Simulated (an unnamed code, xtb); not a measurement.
One start relaxed at several levels (xtb for GFN2-xTB, else the unnamed code in def2-TZVP; the unnamed code runs restricted): Ga2(mu-Cl)2H4 (intended: bonds 4 Cl–Ga, 4 Ga–H), positions of Ga1 and Cl6 exchanged.

```xyz
8

Ga     1.5233    -0.2651    -0.4030
Ga     0.0802    -1.1975     1.1037
Cl    -1.5190     0.2823     0.4246
H      0.2945     2.6375    -0.6698
H     -0.5368     0.8231    -2.5356
Cl    -0.0863     1.1983    -1.1009
H      0.5419    -0.8527     2.5414
H     -0.2979    -2.6259     0.6394
```
Charge 0, spin multiplicity 1.

Bonds are judged by distance (1.2 times the sum of covalent radii, 1.32 for bridging hydrogen, 1.5 where pieces are held stiffly; atoms across a flat four-ring of two O, N, S or halogen bridges, and doubly bridged s-block atoms, are not joined).

```json
[
 {"level": "GFN2-xTB", "first stationary point": "minimum", "lowering from it (kcal/mol)": "0.0", "final structure": "lost Ga–Cl, Ga–H, Ga–Cl; formed Ga–Ga, H–Cl (bonds: 2 Cl–Ga, 1 Cl–H, 1 Ga–Ga, 3 Ga–H)", "point group": "C1", "Cl–Ga bonds (Å)": "2.083 to 2.551", "Ga–Ga bonds (Å)": "2.638", "Ga–H bonds (Å)": "1.566 to 1.769", "lowest mode (cm⁻¹)": "21", "rough cost (core-s, shared machine)": "-"},
 {"level": "PBE-D3(BJ)", "first stationary point": "minimum of the loosely bound pieces", "lowering from it (kcal/mol)": "0.0", "final structure": "[?]", "point group": "C1", "Cl–Ga bonds (Å)": "[?]", "Ga–Ga bonds (Å)": "[?]", "Ga–H bonds (Å)": "[?]", "lowest mode (cm⁻¹)": "30", "rough cost (core-s, shared machine)": "600"}
]
```

Q: Estimate the withheld PBE-D3(BJ) entries.

A: 
- PBE-D3(BJ), final structure: complex of Cl2Ga2H2 + H2 (closest contact Ga···H 2.5 Å), [Cl][GaH][GaH][Cl].[H][H]; an H2 unit (H–H 0.76 Å) sits side-on at Ga
- PBE-D3(BJ), Cl–Ga bonds (Å): 2.185 to 2.188
- PBE-D3(BJ), Ga–Ga bonds (Å): 2.468
- PBE-D3(BJ), Ga–H bonds (Å): 1.574 to 1.576

GFN2-xTB: Another start of this set ends 47.9 kcal/mol lower at this level (the intended structure, bonds 4 Cl–Ga, 4 Ga–H; D2h).
PBE-D3(BJ): Another start of this set ends 16.6 kcal/mol lower at this level (the intended structure, bonds 4 Cl–Ga, 4 Ga–H; C2v).
PBE-D3(BJ): Distances between the pieces and their soft modes are only loosely converged.
